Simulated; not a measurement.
Basis sets compared for `c1ccc(-c2ccc(-c3ccc(-c4ccc(-c5ccc(-c6ccc(-c7ccc(-c8ccc(-c9ccc(-c%10ccccc%10)cc9)cc8)cc7)cc6)cc5)cc4)cc3)cc2)cc1`. Total charge 0; singlet. Geometry r2SCAN-D4/def2-SVP. The program on 11 threads of AMD EPYC 7R13 on a shared host and a whole NVIDIA H100 80GB HBM3; times are rough, and most runs start from earlier orbitals.

```xyz
102

C    -3.231  -19.626    6.342
C    -4.266  -18.687    6.382
C    -4.056  -17.387    5.922
C    -2.806  -16.993    5.407
C    -2.584  -15.615    4.918
C    -1.330  -14.987    5.048
C    -1.120  -13.690    4.586
C    -2.157  -12.956    3.977
C    -1.936  -11.579    3.492
C    -2.949  -10.603    3.582
C    -2.739   -9.302    3.133
C    -1.509   -8.914    2.566
C    -1.286   -7.531    2.093
C    -0.005   -6.944    2.130
C     0.204   -5.639    1.692
C    -0.859   -4.853    1.204
C    -0.640   -3.462    0.760
C    -1.605   -2.464    0.993
C    -1.392   -1.147    0.593
C    -0.209   -0.769   -0.069
C     0.021    0.630   -0.482
C     0.691    0.941   -1.682
C     0.909    2.262   -2.065
C     0.477    3.337   -1.264
C     0.719    4.740   -1.661
C    -0.158    5.772   -1.271
C     0.079    7.096   -1.627
C     1.200    7.454   -2.401
C     1.454    8.861   -2.771
C     1.999    9.202   -4.023
C     2.236   10.531   -4.368
C     1.948   11.581   -3.475
C     2.205   12.990   -3.837
C     1.401   14.032   -3.336
C     1.646   15.360   -3.671
C     2.707   15.714   -4.526
C     2.969   17.126   -4.880
C     3.439   17.477   -6.160
C     3.686   18.809   -6.493
C     3.468   19.823   -5.554
C     3.000   19.490   -4.278
C     2.754   18.157   -3.945
C     3.510   14.673   -5.031
C     3.266   13.344   -4.694
C     1.407   11.238   -2.221
C     1.161    9.911   -1.879
C     2.070    6.423   -2.803
C     1.838    5.100   -2.438
C    -0.191    3.025   -0.064
C    -0.417    1.705    0.316
C     0.751   -1.769   -0.313
C     0.543   -3.084    0.096
C    -2.139   -5.440    1.166
C    -2.346   -6.748    1.596
C    -0.499   -9.892    2.471
C    -0.706  -11.192    2.926
C    -3.412  -13.583    3.848
C    -3.619  -14.882    4.305
C    -1.773  -17.950    5.372
C    -1.983  -19.250    5.836
H    -3.395  -20.644    6.704
H    -5.244  -18.967    6.786
H    -4.867  -16.656    5.986
H    -0.514  -15.511    5.554
H    -0.144  -13.219    4.737
H    -3.904  -10.859    4.051
H    -3.533   -8.561    3.264
H     0.836   -7.505    2.548
H     1.205   -5.204    1.770
H    -2.529   -2.721    1.519
H    -2.166   -0.398    0.783
H     1.013    0.132   -2.344
H     1.392    2.462   -3.025
H    -1.063    5.529   -0.707
H    -0.639    7.867   -1.332
H     2.201    8.415   -4.755
H     2.619   10.761   -5.367
H     0.542   13.793   -2.702
H     0.979   16.139   -3.291
H     3.587   16.696   -6.912
H     4.040   19.060   -7.497
H     3.661   20.867   -5.815
H     2.837   20.273   -3.532
H     2.416   17.907   -2.935
H     4.364   14.914   -5.669
H     3.937   12.568   -5.071
H     1.210   12.022   -1.485
H     0.774    9.677   -0.882
H     2.969    6.671   -3.376
H     2.565    4.335   -2.728
H    -0.502    3.829    0.608
H    -0.908    1.500    1.272
H     1.688   -1.506   -0.813
H     1.305   -3.838   -0.117
H    -2.980   -4.872    0.757
H    -3.346   -7.182    1.510
H     0.456   -9.642    1.997
H     0.090  -11.934    2.806
H    -4.227  -13.056    3.344
H    -4.595  -15.352    4.152
H    -0.801  -17.678    4.951
H    -1.168  -19.978    5.791
```

Single mean-field runs in def2-SVP, def2-TZVP are fitted with def2-universal-jkfit.

Binding counts from free atoms (C triplet, H doublet) in the same basis, without a counterpoise term.

```tsv
level	functions	energy (Eh)	HOMO (eV)	LUMO (eV)	binding per atom (eV)	wall time
PBE-D4/def2-SVP	1050	-2307.3265	-5.06	-2.46	5.69	7 s
PBE0-D4/def2-SVP	1050	-2307.5428	-5.86	-1.79	5.57	8.5 s
```

**Question.** Estimate the rows for PBE-D4/def2-TZVP (with forces), PBE0-D4/def2-TZVP (with forces).

**Answer.** 
```
                          level  functions  energy (Eh)  HOMO (eV)  LUMO (eV)  binding per atom (eV)  wall time
 PBE-D4/def2-TZVP (with forces)       2112   -2309.7251      -5.09      -2.54                   5.60       14 s
PBE0-D4/def2-TZVP (with forces)       2112   -2309.9179      -5.85      -1.84                   5.48       17 s
```
